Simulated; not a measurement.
Species: trichloro(trichlorogermylmethyl)silane, CH$_{2}$Cl$_{6}$GeSi (charge 0, singlet). SMILES: Cl[Si](Cl)(Cl)[CH2][Ge]([Cl])([Cl])[Cl]
Geometry from a B3LYP-D3(BJ)/def2-TZVP optimisation:
```xyz
11

Cl     1.5200    -1.4566     2.0625
Si     1.7745    -0.3644     0.3593
Cl     3.5569    -0.8884    -0.4974
Cl     1.8225     1.6214     0.8216
C      0.4090    -0.7272    -0.8439
Ge    -1.3282     0.0960    -0.5148
Cl    -2.8504    -1.0377    -1.5287
Cl    -1.3674     2.0965    -1.2929
Cl    -1.8436     0.1700     1.5659
H      0.7092    -0.3900    -1.8380
H      0.2491    -1.8061    -0.8846
```
Charge 0, spin multiplicity 1.

Quantity: atomisation energy (electronic, to ground-state atoms), in kcal/mol. Valence correlation only, unless marked. UHF or UKS for open shells. No spin-orbit coupling. Frozen are the shells of the preceding noble gas and the d and f shells that filled before the atom's block. No relativistic terms. The coupled-cluster limit lacks core correlation, which all-electron functionals hold. Basis-set limits of correlation are two-point, X^-3; Hartree-Fock from the larger set. [CCSD(T)-MP2]/basis is that difference in the basis named.

```tsv
level	program	atomisation energy (kcal/mol)	minus last row
PBE-D3(BJ)/def2-TZVPD	unnamed code + dftd3	909.6	14.4
PBE0-D3(BJ)/def2-TZVP	unnamed code + dftd3	900.8	5.6
PBE0/def2-QZVPP	unnamed code	886.4	-8.8
SCS-MP2/6-31G	unnamed code	632.7	-262.5
CCSD/def2-TZVPPD	unnamed code	846.6	-48.6
CCSD(T)/def2-TZVPPD	unnamed code	868.1	-27.1
RI-MP2/CBS(def2-TZVPPD,def2-QZVPPD)+[CCSD(T)-MP2]/def2-TZVPPD	unnamed code	895.2	0.0
```
